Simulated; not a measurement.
Reactions of C₂H₈AlClSi (`C[CH2][Al]([SiH3])[Cl]`).

Isolated molecules relaxed with PBE0-D4/def2-TZVP; ΔE leaves out vibrations. CCSD(T)/CBS is the MP2 limit (def2-TZVPP, def2-QZVPP) plus CCSD(T) − MP2 in def2-TZVPP, frozen cores. This one scheme is used for every species. Functionals use def2-TZVPP. Elements past krypton have def2 core potentials. For Br, Ga, Te outer-core shells are correlated without core-valence functions, which leaves a few kJ/mol of doubt a bond. Scalar relativity is left out up to krypton. One conformer a species, not always the lowest.

```csv
reaction,ωB97M-V (kJ/mol),ωB97X-V (kJ/mol),B2PLYP (kJ/mol)
`C[CH2][Al]([SiH3])[Cl]` + `CCCCO` → `[CH3][Al]([SiH3])[Cl]` + `CCCCCO`,-15,-15,-14
`C[CH2][Al]([SiH3])[Cl]` + `O[Si](O)(F)Cl` → `C[CH2][Al]([OH])[Cl]` + `O[Si](F)([SiH3])Cl`,-21,-21,-23
`C[CH2][Al]([SiH3])[Cl]` + `Cl[BH][GaH2]` → `[SiH3][BH][GaH2]` + `C[CH2][Al]([Cl])[Cl]`,-61,-58,-58
`C[CH2][Al]([SiH3])[Cl]` + `Cl[SiH2]S[SiH](Cl)Cl` → `C[CH2][AlH][SiH3]` + `Cl[SiH2]S[Si](Cl)(Cl)Cl`,82,84,90
`C[CH2][Al]([SiH3])[Cl]` + H₂Te → `CC[TeH]` + `[SiH3][AlH][Cl]`,36,33,30
`C[CH2][Al]([SiH3])[Cl]` + `ClBBr` → `C[CH2][Al]([Cl])[Br]` + `[SiH3]BCl`,-64,-61,-61
`C[CH2][Al]([SiH3])[Cl]` + `CCCC(C)CC` → `CCCC(C)C(C)C` + `[CH3][Al]([SiH3])[Cl]`,-17,-16,-13
`C[CH2][Al]([SiH3])[Cl]` + `C=C(O)NC` → `C=C([SiH3])NC` + `C[CH2][Al]([OH])[Cl]`,-165,-155,-168
`C[CH2][Al]([SiH3])[Cl]` + `S[SiH2]Cl` → `C[CH2][Al]([Cl])[Cl]` + `[SiH3][SiH2]S`,-63,-63,-63
`C[CH2][Al]([SiH3])[Cl]` + `CC(C)CO` → `[OH][Al]([SiH3])[Cl]` + `CCCC(C)C`,-191,-191,-195
```

Problem. Give the CCSD(T)/CBS values in the same order. (An estimate is asked.)

Solution. Computed: -15, -19, -61, 86, 26, -62, -18, -170, -63, -198 kJ/mol.

Largest T1 diagnostic: 0.015, for `[SiH3][BH][GaH2]`.

Wall-clock times of runs on species here (3 to 26 atoms): PBE0-D4/def2-TZVPP single point (28 runs), 0.25 to 12 s each on 2 to 6 threads, plus one NVIDIA H100 GPU for 6 of the runs; PBE0-D4/def2-TZVP vibrational analysis (17 runs), 1.5 s to 5.9 min each on 2 to 4 threads. They ran on various AMD EPYC, Arm Neoverse and Intel Xeon processors (where recorded). Some hosts and some GPUs were shared, and the program was a development build.
